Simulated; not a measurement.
Reactions of `[F][Zn][CH2][SeH]`.

Calculated with an electronic-structure code (gas phase, PBE0-D4/def2-TZVP geometries, no zero-point term in ΔE). CCSD(T)/CBS adds triple-zeta CCSD(T) − MP2 to the extrapolated MP2 energy (def2 sets, frozen cores). This one scheme is used for every species, atoms too. Open shells (•) are unrestricted, without spin–orbit coupling. Spin–orbit coupling would lower the free atoms: a little for C, F; clearly for Se. Elements past krypton have def2 core potentials. For Se, Te outer-core shells are correlated without core-valence functions, so the limit isn't a true one: a few kJ/mol of doubt a bond, and 10 to 20 or more in all where bonds break to atoms. Scalar relativity is left out up to krypton. Each species was taken in one conformer, which may not be the lowest. Close contacts that the SMILES don't draw, and that count in the energies: Se···B 2.28 Å in `C#CB[SiH2][SeH]`.

| reaction | MP2/CBS(def2) (kcal/mol) | CCSD(T)/CBS(def2) (kcal/mol) |
| --- | --- | --- |
| `[F][Zn][CH2][SeH]` + HCl → `[F][Zn][Cl]` + `C[SeH]` | -30.8 | -31.7 |
| `[F][Zn][CH2][SeH]` + `CC(C)(C)O` → `CC(C)(C)[O][Zn][F]` + `C[SeH]` | -8.4 | -9.0 |
| `[F][Zn][CH2][SeH]` → C• + F• + 3 H• + Se• + Zn (atom) | 509.9 | 495.4 |
| `[F][Zn][CH2][SeH]` + `COC(C)C` → `CC(C)[O][Zn][F]` + `CC[SeH]` | -20.7 | -20.2 |
| `[F][Zn][CH2][SeH]` + `CC([SiH3])[TeH]` → `CC([SeH])[TeH]` + `[F][Zn][CH2][SiH3]` | -5.6 | -4.7 |
| `[F][Zn][CH2][SeH]` + `[SiH3][SiH2][TeH]` → `[SeH][SiH2][TeH]` + `[F][Zn][CH2][SiH3]` | -30.5 | -28.0 |
| `[F][Zn][CH2][SeH]` + `FC1C=N1` → `FC1([SeH])C=N1` + `[CH3][Zn][F]` | -1.2 | -0.5 |
| `[F][Zn][CH2][SeH]` + `C[SiH](F)F` → `C[SiH](F)[SeH]` + `F[CH2][Zn][F]` | 40.5 | 38.4 |
| `[F][Zn][CH2][SeH]` + NH₃ → `N[CH2][Zn][F]` + H₂Se | 14.5 | 13.0 |
| `[F][Zn][CH2][SeH]` + `C#CB[SiH2]C` → `C#CB[SiH2][SeH]` + `C[CH2][Zn][F]` | -18.4 | -15.1 |

Largest T1 diagnostic: 0.017, for Zn (atom).

Wall times of runs on species here (2 to 16 atoms): PBE0-D4/def2-TZVP relaxation (26 runs), 0.65 to 64 s each on 2 to 4 threads, plus one NVIDIA H100 GPU for 2 of the runs; PBE0-D4/def2-TZVP vibrational analysis (20 runs), 1.5 s to 4.9 min each on 2 to 4 threads, plus one NVIDIA H100 GPU for one of the runs. They ran on various AMD EPYC, Arm Neoverse and Intel Xeon processors (where recorded). Some hosts and some GPUs were shared, and the program was a development build.
